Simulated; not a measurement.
Program: an electronic-structure code. Geometries: PBE0-D4/def2-TZVP. ΔE: electronic, gas phase. CCSD(T)/CBS adds triple-zeta CCSD(T) − MP2 to the extrapolated MP2 energy (def2 sets, frozen cores). This one scheme is used for every species. Functionals use def2-TZVPP. HSE06 is defined as in plane-wave codes. Each species was taken in one conformer, which may not be the lowest.

Reaction (formal exchange of groups at a B–N bond): `O=C=NB(Cl)Cl` + `C=C` → `C=CB(Cl)Cl` + `N=C=O`

```json
{"level": "LDA (SPW92)", "ΔE (kJ/mol)": "66.4", "difference from CCSD(T)/CBS": "0.1"}
{"level": "revPBE-D4", "ΔE (kJ/mol)": "65.3", "difference from CCSD(T)/CBS": "-1.0"}
{"level": "HSE06-D4", "ΔE (kJ/mol)": "67.5", "difference from CCSD(T)/CBS": "1.2"}
{"level": "r2SCANh", "ΔE (kJ/mol)": "69.2", "difference from CCSD(T)/CBS": "2.9"}
{"level": "RPA@PBE/def2-TZVPP", "ΔE (kJ/mol)": "64.9", "difference from CCSD(T)/CBS": "-1.4"}
{"level": "HF/def2-SVP", "ΔE (kJ/mol)": "87.5", "difference from CCSD(T)/CBS": "21.2"}
{"level": "HF/def2-TZVPP", "ΔE (kJ/mol)": "79.1", "difference from CCSD(T)/CBS": "12.8"}
{"level": "SCS-MP2/def2-QZVPP", "ΔE (kJ/mol)": "69.7", "difference from CCSD(T)/CBS": "3.4"}
{"level": "HF/CBS(def2)", "ΔE (kJ/mol)": "79.2", "difference from CCSD(T)/CBS": "12.9"}
{"level": "CCSD/CBS(def2)", "ΔE (kJ/mol)": "68.0", "difference from CCSD(T)/CBS": "1.7"}
{"level": "CCSD(T)/CBS", "ΔE (kJ/mol)": "66.3", "difference from CCSD(T)/CBS": "0"}
```

Q: What do rigid-rotor, harmonic-oscillator terms from PBE0-D4/def2-TZVP frequencies (298.15 K, 1 bar) make of the CCSD(T)/CBS value? (An estimate is asked.)

A: the program gave: ΔZPE = -2.0 kJ/mol, ΔH = +63.9 kJ/mol, ΔS = 2 J/(mol·K), ΔG = +63.4 kJ/mol.

Largest T1 diagnostic among the species: 0.018.

At CCSD(T), def2-SVP lies +13.5 kJ/mol from the extrapolated value and def2-TZVPP +1.6 kJ/mol. In def2-TZVPP, CCSD(T) changes the Hartree–Fock value by −11.2 kJ/mol (the triples alone add −1.8 kJ/mol) and MP2 changes it by −9.9 kJ/mol. Leaving LDA and LC-ωPBE aside and taking each functional with its dispersion term where it has one, the values, not all of them listed here, spread over 8.3 kJ/mol, from revPBE-D4 to BHLYP-D4.

CCSD(T)/CBS has its own doubt, a few kJ/mol and more with outer-core shells, so smaller differences from it don't rank the levels.

Wall-clock times of runs on species here (4 to 8 atoms): revPBE-D4/def2-TZVPP single point (4 runs), 0.45 to 1.6 s each on 2 to 4 threads; CCSD(T)/def2-SVP single point (4 runs), 0.35 to 2.4 s each on 2 to 4 threads; LC-wPBE/def2-TZVPP single point (3 runs), 0.65 to 1.9 s each on 2 to 4 threads; MP2/def2-QZVPP single point (2 runs), 9.5 to 16 s each on 4 threads; CCSD(T)/def2-QZVPP single point (2 runs), 7 to 28 s each on 2 threads, plus one NVIDIA H100 GPU for one of the runs; PBE0-D4/def2-TZVP vibrational analysis (4 runs), 12 to 90 s each on 2 to 4 threads. They ran on various AMD EPYC and Arm Neoverse processors (where recorded). Some hosts and some GPUs were shared with other jobs. The program was a development build.
